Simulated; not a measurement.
`S[SiH2][SiH2]CCl` + `C[S][ZnH]` → `CS[SiH2][SiH2]S` + `Cl[CH2][ZnH]`  (redistribution)

Calculated with an electronic-structure code (gas phase, PBE0-D4/def2-TZVP geometries, no zero-point term in ΔE). CBS: MP2 limit from def2 TZ/QZ plus the TZ coupled-cluster correction, frozen cores. DFT in def2-TZVPP. B3LYP here is the variant with VWN-RPA as its local correlation; programs differ in this. Scalar relativity is left out up to krypton. One conformer a species, not always the lowest.

`S[SiH2][SiH2]CCl`:

Cartesian coordinates in Å:
```
S 0.678 2.827 -1.565
Si -0.568 1.488 -0.447
Si 0.521 -0.570 -0.181
C -0.483 -1.741 0.910
Cl 0.384 -3.288 1.118
H 1.747 2.679 -0.764
H -0.949 2.064 0.873
H -1.801 1.356 -1.268
H 1.840 -0.326 0.462
H 0.734 -1.198 -1.510
H -1.454 -1.968 0.468
H -0.649 -1.323 1.903
```

`C[S][ZnH]`:

```xyz
7

C    -0.598   -0.845   -0.479
S     0.879   -0.752    0.590
Zn    1.112    1.386    0.879
H    -0.429   -0.366   -1.442
H    -1.474   -0.411    0.002
H    -0.789   -1.904   -0.650
H     1.299    2.892    1.099
```

`CS[SiH2][SiH2]S`:

Z-matrix (Å, degrees):
```
C
S 1 1.816
H 1 1.089 2 106.7
H 1 1.091 2 111.2 3 118.5
H 1 1.090 2 111.0 3 -118.6
Si 2 2.137 1 99.6 3 177.6
Si 6 2.347 2 108.2 1 59.6
H 6 1.485 2 105.2 1 178.7
H 6 1.490 2 110.8 1 -62.8
S 7 2.140 6 106.1 2 36.7
H 7 1.487 6 112.2 2 155.7
H 7 1.490 6 110.7 2 -84.4
H 10 1.352 7 92.6 6 -17.2
```

`Cl[CH2][ZnH]`:

Cartesian coordinates in Å:
```
Cl -0.366 0.114 1.927
C -0.518 -0.411 0.207
Zn 0.857 0.585 -0.763
H -0.387 -1.493 0.199
H -1.540 -0.189 -0.098
H 1.954 1.394 -1.473
```

```csv
level,ΔE (kJ/mol),difference from CCSD(T)/CBS
PBE-D4,23.7,-8.0
r2SCAN-D4,29.3,-2.4
PBE0-D4,28.2,-3.5
B3LYP-D4,29.8,-1.9
ωB97X-V,32.3,0.6
ωB97M-V,30.2,-1.5
B2PLYP,35.6,3.9
PBE,30.1,-1.6
r2SCAN,30.8,-0.9
PBE0,33.9,2.2
B3LYP,40.2,8.5
HF/def2-TZVPP,57.4,25.7
MP2/def2-TZVPP,26.5,-5.2
SCS-MP2/def2-TZVPP,32.2,0.5
CCSD/def2-TZVPP,35.5,3.8
CCSD(T)/def2-TZVPP,31.1,-0.6
HF/def2-QZVPP,58.9,27.2
MP2/def2-QZVPP,27.3,-4.4
SCS-MP2/def2-QZVPP,33.2,1.5
HF/CBS(def2),59.1,27.4
MP2/CBS(def2),27.1,-4.6
CCSD/CBS(def2),36.1,4.4
CCSD(T)/CBS,31.7,0
```

Largest T1 diagnostic among the species: 0.014.

The D4 term adds −10.4 kJ/mol with B3LYP and −5.7 kJ/mol with PBE0; it sums over pairs of atoms, weighted by their polarisabilities, and B3LYP, whose exchange is more repulsive, gets the larger term. In def2-TZVPP, CCSD(T) changes the Hartree–Fock value by −26.3 kJ/mol (the triples alone add −4.4 kJ/mol) and MP2 by −31.0 kJ/mol. From PBE to PBE0 (25 % exact exchange), in def2-TZVPP and without D4, ΔE moves by +3.8 kJ/mol.

Wall-clock times of runs on species here (6 to 13 atoms): PBE-D4/def2-TZVPP single point (4 runs), 1.2 to 7 s each on 2 to 4 threads; B3LYP-D4/def2-TZVPP single point (4 runs), 2.2 to 16 s each on 2 to 4 threads; B97M-V/def2-TZVPP single point (2 runs), 4.7 to 9 s each on 2 to 4 threads; wB97M-V/def2-TZVPP single point (4 runs), 6 to 33 s each on 2 to 4 threads; PBE0-D4/def2-TZVP vibrational analysis (2 runs), 43 to 59 s each on 2 to 4 threads; CCSD(T)/def2-TZVPP single point (2 runs), 3.5 to 15 min each on 4 threads. They ran on Arm Neoverse V2 or Intel Xeon at 2.5 GHz. The hosts were shared, and the program was a development build.
